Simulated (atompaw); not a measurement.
**Building the PAW (atompaw) potential for Ac (PBE, scalar-relativistic).**

atompaw 4.2.0.5 input, output lines left out:

```
Ac 89
GGA-PBE scalarrelativistic loggrid 2001 logderivrange -2 5 176
7 7 6 4 0 0
7 0 1
7 1 0
6 2 2
0 0 0
c
c
c
c
c
c
v
c
c
c
c
c
v
c
c
c
v
c
3
3.00 2.70 2.20 1.55
y
0.55
n
y
0.35
n
y
2.75
n
y
0.3
y
2.15
n
custom rrkj gramschmidtortho sinc
4 0.5 troulliermartins
3.00
3.00
3.00
3.00
3.00
3.00
3.00
3.00
```

Does the generator finish with these settings?

No. atompaw 4.2.0.5 stopped with "atompaw: The overlap operator has at least one negative eigenvalue!": the overlap operator built from these waves and projectors is not positive definite.

The atompaw run behind this lasted 9.4 s of wall time on one thread (processor not recorded).
